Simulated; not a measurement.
Ideal-gas functions of `C[S][AlH][F]` at 400 K and 1 bar, from a frequency run at PBE0-D4/def2-TZVP.

Molar mass 94.09 g/mol, point group Cs (symmetry number 1), electronic degeneracy 1, moments of inertia 37.741, 227.75, 262.304 u Å². Harmonic wavenumbers (cm⁻¹, unscaled): 83, 119, 142, 226, 471, 516, 651, 722, 852, 976, 985, 1355, 1467, 1479, 1967, 3064, 3151, 3166.

Use S(trans) = R[1.5 ln M + 2.5 ln T − 1.1517]; rotational temperatures θ = 24.2544 K / I; S(rot) = R[ln(√π/σ · √(T³/θAθBθC)) + 1.5]; for each mode x = 1.438777 ν̃/T, S = R[x/(eˣ − 1) − ln(1 − e⁻ˣ)] and H = RT x/(eˣ − 1); 1 cm⁻¹ = 0.0119627 kJ/mol; R = 8.31446 J/(mol·K).

Problem. By hand: the entropy, in J/(mol·K).

Solution. Translation 171.6. Rotation: θ = 0.6427, 0.1065, 0.0925 K, giving 113.0. Vibration, mode by mode: 18.40, 15.43, 13.99, 10.26, 4.86, 4.27, 2.91, 2.38, 1.64, 1.15, 1.12, 0.38, 0.27, 0.26, 0.06, 0.00, 0.00, 0.00, in all 77.4. Electronic 0.0. Sum 362.0 J/(mol·K).

Problem. By hand: H − E and G − E in kJ/mol, counted from the electronic energy.

Solution. Zero-point energy ½ × 21392 × 0.0119627 = 128.0; thermal vibration 15.7; translation, rotation and pV give 4 RT = 13.3. H − E = 157.0 kJ/mol, and G − E = 157.0 − 400 × 362.0/1000 = 12.2 kJ/mol.

Vibration gives 21 % of the entropy, 47.8 J/(mol·K) of it from the modes under 150 cm⁻¹: soft modes count most, and the harmonic formula is weakest for them. The sum counts one conformer and one mirror image; others add a mixing term.

Wall-clock times of runs on this molecule (8 atoms): PBE0-D4/def2-TZVP relaxation, 20 s; PBE0-D4/def2-TZVP vibrational analysis, 76 s. They ran on 2 threads (processor not recorded). The program was a development build.
